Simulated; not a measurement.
Consider the formal exchange of groups at the Si–N bond: `N[Si](N)(O)Br` + `CC` → `CC[Si](N)(O)Br` + NH₃.

Isolated molecules relaxed with PBE0-D4/def2-TZVP; ΔE leaves out vibrations. CBS: MP2 limit from def2 TZ/QZ plus the TZ coupled-cluster correction, frozen cores. This one scheme is used for every species. DFT in def2-TZVPP. B3LYP here is the variant with VWN-RPA as its local correlation; programs differ in this. For Br outer-core shells are correlated without core-valence functions, which leaves a few kJ/mol of doubt a bond. Scalar relativity is left out up to krypton. One conformer a species, not always the lowest.

Question: Is it downhill or uphill in electronic energy at CCSD(T)/CBS, and by how much? (Estimate.)

Answer: the program gave: Uphill: ΔE = +71.5 kJ/mol.

Question: What do these levels give: PBE0-D4, ωB97M-V, B2PLYP, PBE, r2SCAN, B3LYP, MP2/def2-TZVPP, SCS-MP2/def2-TZVPP, MP2/def2-QZVPP, HF/CBS(def2), MP2/CBS(def2), CCSD/CBS(def2)? (Estimate.)

Answer: Computed: PBE0-D4 70.5, ωB97M-V 73.0, B2PLYP 78.3, PBE 71.1, r2SCAN 76.7, B3LYP 80.9, MP2/def2-TZVPP 71.9, SCS-MP2/def2-TZVPP 74.8, MP2/def2-QZVPP 72.1, HF/CBS(def2) 90.9, MP2/CBS(def2) 72.0, CCSD/CBS(def2) 74.2 kJ/mol.

Largest T1 diagnostic among the species: 0.009.

From PBE to PBE0 (25 % exact exchange), in def2-TZVPP and without D4, ΔE moves by +3.3 kJ/mol. In def2-TZVPP, CCSD(T) changes the Hartree–Fock value by −18.8 kJ/mol (the triples alone add −2.7 kJ/mol) and MP2 changes it by −18.4 kJ/mol.

Wall-clock times of runs on species here (4 to 10 atoms): B97M-V/def2-TZVPP single point (3 runs), 1.2 to 8.5 s each on 2 to 4 threads; CCSD(T)/def2-QZVPP single point (2 runs), 10 s to 4.8 min each on 2 threads. The processor was AMD EPYC 7R13 (where recorded). Some hosts were shared, so the times are rough. The program was a development build.
